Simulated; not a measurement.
Spin polarisation of the 6d5 shell in neutral bohrium. Start: [Rn] 5f14 6d(up 2.5, down 2.5) 7s2; electrons of 6d are moved from spin down to spin up, other shells keep equal spins. Method: scalar-relativistic Kohn-Sham, PBEsol, spin-polarised, spherical densities, finite nucleus; Fermi nuclear charge, rms radius of each element as measured or else 0.836 A^(1/3) + 0.57 fm; computed with a radial shooting solver on a logarithmic mesh with Libxc functionals.

moment (Bohr magnetons),E - E(0) (eV),e(6d up) (eV),e(6d down) (eV),7s down minus up (eV)
0,0.000,-4.462,-4.462,0.000
1,-0.127,-4.701,-4.190,0.422
2,-0.511,-4.909,-3.884,0.849
3,-1.152,-5.085,-3.540,1.286
4,-2.056,-5.227,-3.154,1.736
5,-3.226,-5.329,-2.721,2.200

At moment 5 the spin-polarisation energy is -3.226 eV and the 6d exchange splitting 2.608 eV, that is 0.522 eV per Bohr magneton; E = -I m^2/4 would give I = 0.516 eV.

Run times: 6 timed runs behind this needed 0.5 to 0.51 s of wall time each (median 0.5 s), on one thread (processor not recorded).
